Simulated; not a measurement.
Lr I, 103 electrons, occupied as [Rn] 5f14 7s2 7p1 (the NIST ground configuration). Calculated with a radial shooting solver on a logarithmic mesh with Libxc functionals: Dirac Kohn-Sham, PBE, spin-unpolarised, spherical densities, finite nucleus; open shells fill j = l - 1/2 first; Fermi nuclear charge, rms radius 5.95 fm (estimated from 0.836 A^(1/3) + 0.57 fm).

X-ray form factor f0, the Fourier transform of the density (f0(0) = 103):

sin(theta)/lambda (1/angstrom),f0 (electrons)
0.05,101.362
0.1,97.582
0.15,93.101
0.2,88.410
0.25,83.635
0.3,78.899
0.4,70.081
0.5,62.605
0.6,56.477
0.8,47.234
1,40.574
1.25,34.310
1.5,29.297
2,21.528

Time and hardware: the run behind this took 0.22 s (wall time) on one thread (processor not recorded).
